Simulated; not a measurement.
Program: an electronic-structure code.

Input:

```yaml
crystal:
  periodic: [false, false, false]
  atoms:
    - { symbol: Ge, position_ang: [0.545079, -0.217005, -0.106189] }
    - { symbol: H, position_ang: [1.131302, -0.726483, 1.213598] }
    - { symbol: H, position_ang: [1.529382, 0.634696, -0.912839] }
    - { symbol: F, position_ang: [-0.756539, 0.88103, 0.346233] }
    - { symbol: H, position_ang: [-0.116987, -1.320333, -0.936503] }
    - { symbol: Br, position_ang: [-3.526569, 0.230675, 2.167658] }
    - { symbol: H, position_ang: [-2.388268, 0.63482, 1.379842] }
basis:
  gaussian: { orbitals: def2-mTZVP }
hamiltonian:
  xc: pbe0
neb:
  order_check: false
  images: 1
  f_tol: 0.05
  max_iterations: 8
  climbing: true
  final_atoms:
    - { symbol: Ge, position: [-0.66805241, 0.38997604, -0.45099056] }
    - { symbol: H, position: [0.62481054, -1.2234518, 2.57439765] }
    - { symbol: H, position: [0.54166048, 1.12359203, 0.12892175] }
    - { symbol: F, position: [-0.98347049, 1.08589967, -2.00975982] }
    - { symbol: H, position: [-0.53371501, -1.11934007, -0.6554282] }
    - { symbol: Br, position: [-2.50717911, 0.81716038, 0.84893888] }
    - { symbol: H, position: [-0.05665399, -0.95643625, 2.71572029] }
  initial_path: idpp
```

Run as:

```bash
$ dft run input.yaml --threads 2 --pin off --max-ram 3072MiB --backend cpu --events-out ev --progress --plain --runs-dir out
```

Task: Does this input run?

Result: The input was rejected before any iteration.

```
Error: 7 input errors — fix all and re-run
  1. invalid value for `neb.final_atoms`: atom 0 takes position alone, and under basis.gaussian position_ang alone
  2. invalid value for `neb.final_atoms`: atom 1 takes position alone, and under basis.gaussian position_ang alone
  3. invalid value for `neb.final_atoms`: atom 2 takes position alone, and under basis.gaussian position_ang alone
  4. invalid value for `neb.final_atoms`: atom 3 takes position alone, and under basis.gaussian position_ang alone
  5. invalid value for `neb.final_atoms`: atom 4 takes position alone, and under basis.gaussian position_ang alone
  6. invalid value for `neb.final_atoms`: atom 5 takes position alone, and under basis.gaussian position_ang alone
  7. invalid value for `neb.final_atoms`: atom 6 takes position alone, and under basis.gaussian position_ang alone
```

The PBE0/def2-mTZVP path search behind this (7 atoms in its input) lasted 0.03 s of wall time on 2 threads of Intel Xeon Platinum 8375C (Ice Lake). The host was shared, so the time is rough. The program was a development build.
